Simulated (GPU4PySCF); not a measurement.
Al2(mu-NH2)2(OMe)4 (C₄H₁₆Al₂N₂O₄), SMILES C[O][Al]([O]C)[NH2].[O]([Al]([NH2])[O]C)C (of the two monomers; the molecule is their bridged dimer), neutral, multiplicity 1.

Geometry: B3LYP-D3(BJ)/def2-TZVP. The isomer is the one that the SMILES or the coordinates give; other isomers of the formula were not compared. Other conformers were not sampled.

These are PBE/def2-TZVPD (GPU4PySCF) values and carry that method's errors.

Gas-phase values at a fixed geometry.

Computed frontier levels, gap, dipole moment and polarisability:
```
Item                                                                                                               Value
---------------------------------------------------------------------------------------------  -------------------------
highest occupied level                                                                                          -5.87 eV
lowest empty level                                                                                              -1.07 eV
orbital gap                                                                                                      4.80 eV
dipole moment                                                                                                     0.02 D
quadrupole, principal values (traceless, Buckingham form, about the centre of nuclear charge)   -11.10, -2.23, 13.33 D·Å
mean static polarisability                                                                        134.2 bohr³ (19.88 Å³)
polarisability, principal values                                                               113.0, 134.8, 154.8 bohr³
```
